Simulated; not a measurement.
PBE against PBE0 for [CuH]+. Each level is taken at its own relaxed geometries (where no basis is named, def2-TZVP; DFT functionals carry a dispersion term only where D3 is named).

The structure compared is the lowest at PBE0 among those that both levels reach and that pass the checks made (modes over 15 cm⁻¹, clear bonding, no singlet with degenerate open orbitals and, where defined, T1 under 0.022 for singlets or 0.03 for open shells and <S²> within 0.1 of the pure value). Its geometry at PBE0:

```xyz
2

Cu     0.4173     0.1116    -0.6165
H     -0.4173    -0.1116     0.6165
```
Charge +1, spin multiplicity 2.

| quantity | PBE | r2SCAN | B3LYP (VWN5) | PBE0 |
|---|---|---|---|---|
| mean Cu–H bond of the doublet (Å) | [?] | 1.490 | 1.510 | 1.506 |
| highest mode of the doublet (cm⁻¹) | [?] | 1727 | 1626 | 1623 |

**Question.** Estimate the withheld PBE values from the levels shown.

**Answer.** 
- mean Cu–H bond of the doublet (Å), PBE: 1.514
- highest mode of the doublet (cm⁻¹), PBE: 1638

PBE − PBE0: mean Cu–H bond of the doublet (Å) +0.009; highest mode of the doublet (cm⁻¹) +15.

Open shells are unrestricted. Multiplicity 4 is left out (loose pieces at PBE0). The multiplicity alone is fixed; the levels may sit in different spatial states. CCSD(T) was run as well, but none of its ends passes the checks.

PBE0 is itself an approximate functional, so these are differences between two approximations. Differences are taken before rounding.
Like structures have the same bonds, angles within 12° and torsions within 30°; open shells and d-metal species must also agree within 0.045 Å and 12 % in the top mode, and such a diatomic may not be both longer by over 0.015 Å and stiffer by over 3 % at one level, to screen out the grossest mismatches of electronic state.
Bonds are judged by distance (1.2 times the sum of covalent radii, 1.32 for bridging hydrogen, 1.5 where pieces are held stiffly; atoms across a flat four-ring of two O, N, S or halogen bridges, and doubly bridged s-block atoms, are not joined).
